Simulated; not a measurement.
```xyz
10

C     0.354   -1.234   -1.210
N     0.127   -0.226   -0.251
Mo   -0.203    0.944    0.893
F     1.357    1.951    1.010
Cl    0.496   -0.044    2.843
Cl   -1.018    2.674   -0.375
Cl   -2.357    0.416    1.461
H    -0.535   -1.866   -1.292
H     0.568   -0.772   -2.178
H     1.210   -1.842   -0.902
```

Charge 0, multiplicity 1. Mo: def2 effective core potential.

Problem. List the r2SCAN/def2-TZVPP orbital energies in eV (the Gaussian-basis code of the program). (Estimate.)

Solution. The calculation gave: Occupied: -2753.45, -2753.37, -2753.37, -666.22, -387.70, -275.49, -254.84, -254.76, -254.76, -193.33, -193.26, -193.26, -193.26, -193.25, -193.18, -193.18, -193.17, -193.17, -72.41, -45.70, -45.41, -45.25, -30.40, -24.10, -21.30, -20.98, -20.86, -18.00, -13.19, -12.92, -12.86, -12.13, -11.41, -11.24, -10.76, -10.35, -9.82, -9.43, -9.25, -8.62, -8.46, -8.25, -7.86, -7.80, -7.56. Lowest empty: -5.19, -3.41, -3.21, -2.57, -1.87, 0.21, 1.15, 1.54.
